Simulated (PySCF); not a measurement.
**Ionisation energy of Cm²⁺ by level of theory**

Cm²⁺ [Rn] 5f8 (7F) → Cm³⁺ [Rn] 5f7 (8S), as a difference of total energies. Computed with PySCF 2.14 in ANO-RCC-VTZP (9s8p6d4f2g1h, 120 functions), with the spin-free X2C one-electron Hamiltonian (Gaussian nucleus). The calculations carry no spin-orbit coupling.

| method | ionisation energy (eV) |
| --- | --- |
| UHF | 17.004 |
| MN15 | 20.883 |
| BP86 | 21.434 |

The reference lies between the lowest fine-structure levels, while these numbers refer to the centres of the terms.

For comparison: 20.1 ± 0.4 eV (semi-empirical (NIST evaluation); NIST Atomic Spectra Database, ionization energies).
